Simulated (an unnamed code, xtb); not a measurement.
One start relaxed at several levels (xtb for GFN2-xTB, else the unnamed code in def2-SVP with def2 ECPs; the unnamed code runs restricted): Sn(Et)4 (intended: SMILES C[CH2][Sn]([CH2]C)([CH2]C)[CH2]C), torsions set: C1-C2-Sn3-C4 = 60 deg, C2-Sn3-C4-C5 = 90 deg.

```xyz
29

C     -2.5121     1.2903     0.7111
C     -1.8851     0.4244    -0.3649
Sn     0.3149     0.1003    -0.1001
C      0.6731    -0.9056     1.8633
C      0.6614    -2.4195     1.7786
C      1.4028     2.0563    -0.1362
C      0.4895     3.2654    -0.1907
C      1.1093    -1.2024    -1.7332
C      0.2747    -2.4415    -1.9937
H     -2.3975     0.8384     1.6933
H     -2.0559     2.2768     0.7335
H     -3.5771     1.4128     0.5155
H     -2.3675    -0.5510    -0.3837
H     -2.0387     0.8805    -1.3413
H     -0.0884    -0.5677     2.5649
H      1.6371    -0.5644     2.2385
H     -0.3102    -2.7865     1.4554
H      0.8781    -2.8511     2.7565
H      1.4110    -2.7787     1.0761
H      2.0241     2.1031     0.7560
H      2.0682     2.0568    -0.9972
H     -0.1862     3.2850     0.6611
H      1.0809     4.1803    -0.1745
H     -0.1057     3.2628    -1.1000
H      1.1769    -0.6020    -2.6385
H      2.1231    -1.4881    -1.4578
H      0.2134    -3.0658    -1.1055
H     -0.7359    -2.1763    -2.2935
H      0.7211    -3.0324    -2.7931
```
Charge 0, spin multiplicity 1.

PBE started from a stationary point reached with GFN2-xTB; PBE0 started from a stationary point reached with GFN2-xTB. Bonds are judged by distance (1.2 times the sum of covalent radii, 1.32 for bridging hydrogen, 1.5 where pieces are held stiffly; atoms across a flat four-ring of two O, N, S or halogen bridges, and doubly bridged s-block atoms, are not joined).

| level | first stationary point | lowering from it (kcal/mol) | final structure | point group | C–C bonds (Å) | C–Sn bonds (Å) | C–H bonds (Å) | lowest mode (cm⁻¹) | rough cost (core-s, shared machine) |
|---|---|---|---|---|---|---|---|---|---|
| GFN2-xTB | minimum | 0.0 | same bonds | C1 | 1.516 to 1.517 | 2.233 to 2.237 | 1.086 to 1.090 | 21 | - |
| PBE | very flat minimum (lowest mode 16 cm⁻¹; its symmetry is not resolved) | 0.0 | same bonds | C1 (near C2) | 1.532 | 2.202 to 2.203 | 1.110 to 1.112 | 16 | 2000 (from a pre-relaxed start) |
| PBE0 | minimum | 0.0 | same bonds | C2 | 1.524 | 2.177 | 1.102 to 1.104 | 20 | 5000 (from a pre-relaxed start) |

GFN2-xTB: Another start of this set ends 0.25 kcal/mol lower at this level (same bonds; that end against this one: another conformation or arrangement; C1).
PBE: Another start of this set ends 0.23 kcal/mol lower at this level (same bonds; that end against this one: another conformation or arrangement; C1).
PBE0: Another start of this set ends 0.29 kcal/mol lower at this level (same bonds; that end against this one: another conformation or arrangement; C1).
